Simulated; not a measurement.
Problem. Cf, 98 electrons, occupied as [Rn] 5f10 7s1 6d1 (not the ground configuration). Method: Dirac Kohn-Sham, BLYP, spin-unpolarised, spherical densities, point nucleus; open shells are shared between the two j in proportion to 2j + 1; computed with a radial shooting solver on a logarithmic mesh with Libxc functionals. Some entries of the table are withheld. Estimate them.

orbital,occ.,eigenvalue (eV),<r> (bohr),r(max) (bohr)
1s1/2,2,-135464.2,0.01237,0.007182
2s1/2,2,-25923.41,0.05106,0.04388
2p1/2,2,-25034.04,0.04098,0.03073
2p3/2,4,-19759.46,0.05208,0.04050
3s1/2,2,-6671.777,0.1334,0.1244
3p1/2,2,-6269.940,0.1249,0.1147
3p3/2,4,-5034.284,0.1448,0.1340
3d3/2,4,-4419.153,0.1244,0.1025
3d5/2,6,-4178.516,0.1301,0.1075
4s1/2,2,-1759.692,0.2884,0.2760
4p1/2,2,(1),0.2858,0.2715
4p3/2,4,(2),0.3240,0.3081
4d3/2,4,-957.5368,(3),0.2949
4d5/2,6,-898.0072,(4),0.3051
4f5/2,6,-521.2458,0.3132,0.2556
4f7/2,8,-504.9318,0.3185,0.2600
5s1/2,2,-400.1979,(5),0.5641
5p1/2,2,-325.5872,0.6087,0.5769
5p3/2,4,-241.0217,0.6895,0.6504
5d3/2,4,-132.9990,0.7579,0.6914
5d5/2,6,-120.4551,0.7858,0.7147
6s1/2,2,-55.6444,1.305,1.188
6p1/2,2,-33.8215,1.462,(6)
6p3/2,4,-20.9447,1.750,(7)
5f5/2,4.28571,-4.5148,1.186,0.8635
7s1/2,1,-4.0079,3.949,3.273
5f7/2,5.71429,-2.9054,1.244,0.8821
6d3/2,0.4,-1.0058,3.811,2.342
6d5/2,0.6,-0.6439,4.496,2.606

Solution. 
(1) 4p1/2 eigenvalue (eV): -1575.811
(2) 4p3/2 eigenvalue (eV): -1243.477
(3) 4d3/2 <r> (bohr): 0.3183
(4) 4d5/2 <r> (bohr): 0.3293
(5) 5s1/2 <r> (bohr): 0.5893
(6) 6p1/2 r(max) (bohr): 1.291
(7) 6p3/2 r(max) (bohr): 1.510

Cost: the run behind this took 0.25 s of wall time on one thread (processor not recorded).
